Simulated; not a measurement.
A set of 12 reactions (atomization), with CCSD(T)/CBS values in kJ/mol:

| reaction | ΔE |
| --- | --- |
| `[F][Ge]([Cl])([Cl])[Cl]` → 3 Cl• + F• + Ge• | 1536.5 |
| `NC(N)(O)[SiH3]` → C• + 8 H• + 2 N• + O• + Si• | 4458.6 |
| `OBF` → B• + F• + 2 H• + O• | 2085.9 |
| `[CH3][Sb]([OH])[GaH2]` → C• + Ga• + 6 H• + O• + Sb• | 2999.1 |
| `F[CH]1[O][AlH]1` → Al• + C• + F• + 2 H• + O• | 2069.8 |
| `[NH2][Sn][OH]` → 3 H• + N• + O• + Sn• | 1960.4 |
| `C=CSCC` → 4 C• + 8 H• + S• | 5073.0 |
| `F[B-](F)(F)[NH2+][SiH3]` → B• + 3 F• + 5 H• + N• + Si• | 4211.2 |
| `O[SiH2]S[SiH](Cl)Cl` → 2 Cl• + 4 H• + O• + S• + 2 Si• | 3390.5 |
| `N=C1C[CH]1[GeH3]` → 3 C• + Ge• + 7 H• + N• | 4397.4 |
| `C[N](C)[MgH]` → 2 C• + 7 H• + Mg (atom) + N• | 3662.6 |
| `CNC(C)N` → 3 C• + 10 H• + 2 N• | 5598.6 |

Gas-phase electronic energies from the program, PBE0-D4/def2-TZVP geometries. CBS: MP2 limit from def2 TZ/QZ plus the TZ coupled-cluster correction, frozen cores. Small cases extrapolate CCSD(T) itself. DFT in def2-TZVPP. Open shells (•) are unrestricted, without spin–orbit coupling. Spin–orbit coupling would lower the free atoms: a little for Al, B, C, Cl, F, O, S, Si; clearly for Ga, Ge; strongly for Sn. def2 core potentials past Kr. Bonds to Ga, Ge, Mg, Sb, Sn are less sure, by a few kJ/mol each and by 10 to 20 or more in all where they break to atoms, as the def2 sets lack core-valence functions. Scalar relativity is left out up to krypton. Each species was taken in one conformer, which may not be the lowest.

Give the mean, mean absolute and largest difference (level minus CCSD(T)/CBS, kJ/mol) for: PBE-D4, PBE0-D4, ωB97X-V, B2PLYP, PBE, HF/def2-TZVPP, MP2/def2-TZVPP, SCS-MP2/def2-TZVPP, CCSD/def2-TZVPP, CCSD(T)/def2-TZVPP, HF/def2-QZVPP, MP2/def2-QZVPP, MP2/CBS(def2), CCSD/CBS(def2). (An estimate is asked.)

The program gave:
```json
{"level": "PBE-D4", "mean": "64.7", "mean absolute": "64.7", "largest": "128.0"}
{"level": "PBE0-D4", "mean": "-9.0", "mean absolute": "28.5", "largest": "-50.8"}
{"level": "ωB97X-V", "mean": "8.5", "mean absolute": "11.3", "largest": "29.3"}
{"level": "B2PLYP", "mean": "-47.1", "mean absolute": "47.1", "largest": "-89.6"}
{"level": "PBE", "mean": "43.9", "mean absolute": "50.4", "largest": "103.6"}
{"level": "HF/def2-TZVPP", "mean": "-1014.9", "mean absolute": "1014.9", "largest": "-1604.2"}
{"level": "MP2/def2-TZVPP", "mean": "-38.6", "mean absolute": "52.4", "largest": "-100.2"}
{"level": "SCS-MP2/def2-TZVPP", "mean": "-56.0", "mean absolute": "56.0", "largest": "-86.7"}
{"level": "CCSD/def2-TZVPP", "mean": "-156.5", "mean absolute": "156.5", "largest": "-221.1"}
{"level": "CCSD(T)/def2-TZVPP", "mean": "-100.0", "mean absolute": "100.0", "largest": "-146.2"}
{"level": "HF/def2-QZVPP", "mean": "-1008.9", "mean absolute": "1008.9", "largest": "-1596.7"}
{"level": "MP2/def2-QZVPP", "mean": "20.9", "mean absolute": "31.5", "largest": "74.1"}
{"level": "MP2/CBS(def2)", "mean": "61.4", "mean absolute": "61.4", "largest": "101.4"}
{"level": "CCSD/CBS(def2)", "mean": "-56.9", "mean absolute": "56.9", "largest": "-75.8"}
```

The largest T1 diagnostic in the set is 0.018, for Al• (customary mark 0.045).

CCSD(T)/CBS is a level of theory with its own doubt, and the functionals carry their triple-zeta basis error, so these figures describe this set and don't rank the functionals.

Wall times of runs on species here (5 to 15 atoms): PBE-D4/def2-TZVPP single point (12 runs), 0.95 to 12 s each on 2 to 4 threads, plus one NVIDIA H100 GPU for 2 of the runs; PBE0-D4/def2-TZVPP single point (12 runs), 0.95 to 6.5 s each on 2 to 4 threads, plus one NVIDIA H100 GPU for 2 of the runs; MP2/def2-QZVPP single point (11 runs), 4.1 to 49 s each on 2 to 4 threads, plus one NVIDIA H100 GPU for 2 of the runs; PBE0-D4/def2-TZVP relaxation (12 runs), 8.5 to 82 s each on 2 to 4 threads, plus one NVIDIA H100 GPU for 2 of the runs; CCSD(T)/def2-QZVPP single point, 80 s on 2 threads; PBE0-D4/def2-TZVP vibrational analysis (8 runs), 26 s to 4.3 min each on 2 to 4 threads. They ran on various AMD EPYC, Arm Neoverse and Intel Xeon processors (where recorded). Some hosts and some GPUs were shared with other jobs. The program was a development build.
